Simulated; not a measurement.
The rutherfordium ion Rf+, 103 electrons, occupied as [Hg] 5f14 6p5 6d2 7s2 (not the ground configuration).

Method: scalar-relativistic Kohn-Sham, LDA (Slater exchange, Perdew-Wang correlation), spin-polarised, spherical densities, finite nucleus; open shells are filled with parallel spins first (spin-orbit coupling, left out, can overturn this in heavy ions); Fermi nuclear charge, rms radius 5.95 fm (estimated from 0.836 A^(1/3) + 0.57 fm); computed with a radial shooting solver on a logarithmic mesh with Libxc functionals.

Energy parts (hartree):
part                       energy
total                 -38441.2850
kinetic                48058.7837
electron-nucleus      -99914.1092
Hartree                13988.2379
exchange-correlation    -574.1974

Orbitals (lengths in bohr, moments of r in powers of bohr):
[
 {"orbital": "1s up", "occ.": "1", "eigenvalue (hartree)": "-5789.653", "<r>": "0.01125", "<r^2>": "0.0001814"},
 {"orbital": "1s down", "occ.": "1", "eigenvalue (hartree)": "-5789.651", "<r>": "0.01125", "<r^2>": "0.0001814"},
 {"orbital": "2s up", "occ.": "1", "eigenvalue (hartree)": "-1138.110", "<r>": "0.04715", "<r^2>": "0.002663"},
 {"orbital": "2s down", "occ.": "1", "eigenvalue (hartree)": "-1138.107", "<r>": "0.04715", "<r^2>": "0.002663"},
 {"orbital": "2p up", "occ.": "3", "eigenvalue (hartree)": "-897.3768", "<r>": "0.04577", "<r^2>": "0.002578"},
 {"orbital": "2p down", "occ.": "3", "eigenvalue (hartree)": "-897.3738", "<r>": "0.04577", "<r^2>": "0.002578"},
 {"orbital": "3s up", "occ.": "1", "eigenvalue (hartree)": "-298.5414", "<r>": "0.1222", "<r^2>": "0.01715"},
 {"orbital": "3s down", "occ.": "1", "eigenvalue (hartree)": "-298.5398", "<r>": "0.1222", "<r^2>": "0.01715"},
 {"orbital": "3p up", "occ.": "3", "eigenvalue (hartree)": "-233.4892", "<r>": "0.1295", "<r^2>": "0.01950"},
 {"orbital": "3p down", "occ.": "3", "eigenvalue (hartree)": "-233.4875", "<r>": "0.1295", "<r^2>": "0.01950"},
 {"orbital": "3d up", "occ.": "5", "eigenvalue (hartree)": "-187.4599", "<r>": "0.1187", "<r^2>": "0.01646"},
 {"orbital": "3d down", "occ.": "5", "eigenvalue (hartree)": "-187.4578", "<r>": "0.1187", "<r^2>": "0.01646"},
 {"orbital": "4s up", "occ.": "1", "eigenvalue (hartree)": "-81.62806", "<r>": "0.2617", "<r^2>": "0.07727"},
 {"orbital": "4s down", "occ.": "1", "eigenvalue (hartree)": "-81.62519", "<r>": "0.2617", "<r^2>": "0.07727"},
 {"orbital": "4p up", "occ.": "3", "eigenvalue (hartree)": "-60.49477", "<r>": "0.2878", "<r^2>": "0.09399"},
 {"orbital": "4p down", "occ.": "3", "eigenvalue (hartree)": "-60.49179", "<r>": "0.2878", "<r^2>": "0.09398"},
 {"orbital": "4d up", "occ.": "5", "eigenvalue (hartree)": "-42.96376", "<r>": "0.2971", "<r^2>": "0.1014"},
 {"orbital": "4d down", "occ.": "5", "eigenvalue (hartree)": "-42.96053", "<r>": "0.2971", "<r^2>": "0.1014"},
 {"orbital": "4f up", "occ.": "7", "eigenvalue (hartree)": "-25.68556", "<r>": "0.2851", "<r^2>": "0.09411"},
 {"orbital": "4f down", "occ.": "7", "eigenvalue (hartree)": "-25.68255", "<r>": "0.2851", "<r^2>": "0.09410"},
 {"orbital": "5s up", "occ.": "1", "eigenvalue (hartree)": "-19.67512", "<r>": "0.5249", "<r^2>": "0.3081"},
 {"orbital": "5s down", "occ.": "1", "eigenvalue (hartree)": "-19.66932", "<r>": "0.5249", "<r^2>": "0.3081"},
 {"orbital": "5p up", "occ.": "3", "eigenvalue (hartree)": "-12.78510", "<r>": "0.5996", "<r^2>": "0.4036"},
 {"orbital": "5p down", "occ.": "3", "eigenvalue (hartree)": "-12.77934", "<r>": "0.5995", "<r^2>": "0.4035"},
 {"orbital": "5d up", "occ.": "5", "eigenvalue (hartree)": "-6.65212", "<r>": "0.6882", "<r^2>": "0.5377"},
 {"orbital": "5d down", "occ.": "5", "eigenvalue (hartree)": "-6.64428", "<r>": "0.6877", "<r^2>": "0.5367"},
 {"orbital": "5f up", "occ.": "7", "eigenvalue (hartree)": "-1.07258", "<r>": "0.9363", "<r^2>": "1.053"},
 {"orbital": "5f down", "occ.": "7", "eigenvalue (hartree)": "-1.05147", "<r>": "0.9292", "<r^2>": "1.035"},
 {"orbital": "6s up", "occ.": "1", "eigenvalue (hartree)": "-3.27397", "<r>": "1.138", "<r^2>": "1.445"},
 {"orbital": "6s down", "occ.": "1", "eigenvalue (hartree)": "-3.23776", "<r>": "1.134", "<r^2>": "1.435"},
 {"orbital": "6p up", "occ.": "3", "eigenvalue (hartree)": "-1.64912", "<r>": "1.441", "<r^2>": "2.335"},
 {"orbital": "6p down", "occ.": "2", "eigenvalue (hartree)": "-1.59725", "<r>": "1.436", "<r^2>": "2.322"},
 {"orbital": "6d up", "occ.": "2", "eigenvalue (hartree)": "-0.41894", "<r>": "2.296", "<r^2>": "6.134"},
 {"orbital": "6d down", "occ.": "0", "eigenvalue (hartree)": "-0.36769", "<r>": "2.368", "<r^2>": "6.588"},
 {"orbital": "7s up", "occ.": "1", "eigenvalue (hartree)": "-0.50697", "<r>": "2.912", "<r^2>": "9.495"},
 {"orbital": "7s down", "occ.": "1", "eigenvalue (hartree)": "-0.46931", "<r>": "2.987", "<r^2>": "10.01"}
]

The highest occupied level is 6d up at -11.400 eV. The spin density at the nucleus is -7.49 e/bohr^3 (1s -4.13, 2s -0.11, 3s 1.74, 4s 0.41, 5s 1.13, 6s -59.64, 7s 53.10). Summed over all electrons, <r^2> = 72.71 bohr^2, which gives a Langevin (diamagnetic) susceptibility term of -57.6 x 10^-6 cm^3/mol.

Timing: the calculation behind this took 0.47 s on one thread (processor not recorded).
